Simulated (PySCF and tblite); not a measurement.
Results of a calculation; reference values are marked as such.
System: C4H7FO2S, numbered as in [O:1]=[S:2]1(=[O:3])[CH2:4][CH2:5][CH2:6][C@H:7]1[F:8].

Motion: inversion of the 5-membered ring (2–4–5–6–7). GFN2-xTB gives an electronic barrier of 4.7 kcal/mol and a reaction energy of 0.6 kcal/mol.

Task: What does BHandHLYP/pcSseg-1 + D3(BJ) give on GFN2-xTB geometries?

Result: A barrier of 4.5 kcal/mol, 0.2 below the tight-binding barrier (from unrounded values), a reaction energy of 1.2 kcal/mol and, with GFN2-xTB thermal terms, ΔG‡(298 K) = 4.7 kcal/mol and k = 2.2×10⁹ s⁻¹ (1 equivalent path).

Programs: tblite and PySCF.

Timing: the calculation behind this (15 atoms in its input) needed 2.3 min on one thread of Arm Neoverse N1, with a peak memory of 0.84 GiB. The host was shared with other jobs, which can slow a run.
